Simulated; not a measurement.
The numbers below are computed, except where a source is named.
Kinetic energies: the exact non-interacting value of the Kohn-Sham orbitals and orbital-free approximations, as 100 (|E| - |E exact|)/|E exact|, negative where the magnitude is too small. Species: La3+ [Xe]; As3+ [Ar] 3d10 4s2; Li+ [He]; Ge4+ [Ar] 3d10; W38+ [Kr]. Code: a radial shooting solver on a logarithmic mesh with Libxc functionals. Model: non-relativistic Kohn-Sham, r2SCAN, spin-polarised, spherical densities, point nucleus; meta-GGA in the generalised Kohn-Sham scheme. Every spin shell is full or empty, so the densities are truly spherical. Functionals are evaluated on that one density, not self-consistently.

functional          La3+     As3+      Li+     Ge4+     W38+
exact (hartree)  8219.91  2232.43  7.24545  2071.92  14419.4
Thomas-Fermi       -5.13    -6.08    -9.78    -6.16    -5.08
TF + vW           +34.73   +41.78   +90.22   +42.25   +33.98
TF + vW/9          -0.70    -0.76    +1.33    -0.78    -0.74
TF + vW/5          +2.84    +3.49   +10.22    +3.52    +2.73
revAPBEK           +0.25    +0.31    +1.72    +0.29    +0.19
Perdew 92          -0.69    -0.75    +1.35    -0.77    -0.73
Pearson            -0.91    -1.15    -3.56    -1.20    -0.96
LKT               +18.24   +22.62   +60.68   +22.93   +17.81
PG1               +14.29   +17.90   +53.15   +18.18   +13.96
DePristo-Kress     -0.14    -0.10    +1.30    -0.13    -0.19

Run times: 5 timed runs behind this took 0.11 to 0.29 s of wall time each (median 0.23 s), on one thread (processor not recorded).
